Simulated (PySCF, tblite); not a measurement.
Isomers of C3H9F2Si2 (doublet state). Level: GFN2-xTB in tblite, geometry and Hessian alike; calculated harmonic values, unscaled, isolated species. The method is semi-empirical: single wavenumbers can be off by several per cent or more. Modes of hydrogen on silicon can be 10 to 20 % off. One conformer each. Open shells enter through the occupations alone, without spin polarisation, and single modes of such species can be off by tens of per cent.

Electronic energies: B3LYP/pcH-1 single points on the GFN2-xTB geometries (PySCF, gas phase).

```
                    SMILES  electronic energy, lowest = 0 (kcal/mol)
    C[C@H](C[SiH]F)[SiH2]F                                       3.4
[CH2]C[Si@@H]([SiH3])C(F)F                                      90.6
     C[C](C[SiH2]F)[SiH2]F                                       0.0
    C[C@H](C[SiH2]F)[SiH]F                                       5.2
 C[CH][Si@@H]([SiH3])C(F)F                                      85.8
   C[C]([SiH2][SiH3])C(F)F                                      81.1
```

Task: How do GFN2-xTB zero-point energies change the relative energies?

Result: 
```json
{"SMILES": "C[C](C[SiH2]F)[SiH2]F", "ZPE (kcal/mol)": "67.4", "of it from modes above 1550 cm⁻¹": "34.4", "electronic (kcal/mol)": "0.0", "with ZPE, lowest = 0 (kcal/mol)": "0.0", "lowest mode (cm⁻¹)": "29", "rings": "0"}
{"SMILES": "C[C@H](C[SiH]F)[SiH2]F", "ZPE (kcal/mol)": "70.3", "of it from modes above 1550 cm⁻¹": "35.4", "electronic (kcal/mol)": "3.4", "with ZPE, lowest = 0 (kcal/mol)": "6.4", "lowest mode (cm⁻¹)": "39", "rings": "0"}
{"SMILES": "C[C@H](C[SiH2]F)[SiH]F", "ZPE (kcal/mol)": "70.4", "of it from modes above 1550 cm⁻¹": "35.4", "electronic (kcal/mol)": "5.2", "with ZPE, lowest = 0 (kcal/mol)": "8.3", "lowest mode (cm⁻¹)": "51", "rings": "0"}
{"SMILES": "C[C]([SiH2][SiH3])C(F)F", "ZPE (kcal/mol)": "64.6", "of it from modes above 1550 cm⁻¹": "32.8", "electronic (kcal/mol)": "81.1", "with ZPE, lowest = 0 (kcal/mol)": "78.4", "lowest mode (cm⁻¹)": "30", "rings": "0"}
{"SMILES": "C[CH][Si@@H]([SiH3])C(F)F", "ZPE (kcal/mol)": "65.5", "of it from modes above 1550 cm⁻¹": "34.0", "electronic (kcal/mol)": "85.8", "with ZPE, lowest = 0 (kcal/mol)": "84.0", "lowest mode (cm⁻¹)": "25", "rings": "0"}
{"SMILES": "[CH2]C[Si@@H]([SiH3])C(F)F", "ZPE (kcal/mol)": "64.6", "of it from modes above 1550 cm⁻¹": "34.3", "electronic (kcal/mol)": "90.6", "with ZPE, lowest = 0 (kcal/mol)": "87.9", "lowest mode (cm⁻¹)": "10i", "rings": "0"}
```

The zero-point energies span 5.8 kcal/mol, from `C[C]([SiH2][SiH3])C(F)F` to `C[C@H](C[SiH2]F)[SiH]F`. Slightly imaginary modes are left out of the zero-point energy: `[CH2]C[Si@@H]([SiH3])C(F)F` 10.2i cm⁻¹. The order is unchanged.

Task: And how do the electronic energies of GFN2-xTB itself compare?

Result: `C[C](C[SiH2]F)[SiH2]F` 0.0; `C[C@H](C[SiH]F)[SiH2]F` 5.5; `C[C@H](C[SiH2]F)[SiH]F` 5.3; `C[C]([SiH2][SiH3])C(F)F` 90.0; `C[CH][Si@@H]([SiH3])C(F)F` 102.7; `[CH2]C[Si@@H]([SiH3])C(F)F` 112.3 kcal/mol, lowest = 0. Against the energies above, taken from the same isomer `C[C](C[SiH2]F)[SiH2]F`, the largest difference is 21.7 kcal/mol.

Task: What do entropy and thermal enthalpy add at 298.15 K and 1 bar (rigid rotor, harmonic oscillator, one conformer each)?

Result: 
```csv
SMILES,point group,symmetry number,S (cal/(mol K)),H − H(0) (kcal/mol),ZPE + H − H(0) − TS (kcal/mol)
C[C](C[SiH2]F)[SiH2]F,C1,1,107.4,7.53,42.9
C[C@H](C[SiH]F)[SiH2]F,C1,1,102.9,7.12,46.8
C[C@H](C[SiH2]F)[SiH]F,C1,1,102.0,7.10,47.1
C[C]([SiH2][SiH3])C(F)F,C1,1,109.6,7.77,39.7
```

S holds R ln(2S + 1) for the spin.

Not tabulated: `C[CH][Si@@H]([SiH3])C(F)F` (lowest mode only 25 cm⁻¹); `[CH2]C[Si@@H]([SiH3])C(F)F` (lowest mode only 10i cm⁻¹).

Wall times with 16 atoms in the input: PySCF (6 runs), 70 s to 1.8 min each. They ran on one thread of various AMD EPYC and Arm Neoverse processors. The hosts were shared with other jobs, which can slow a run.
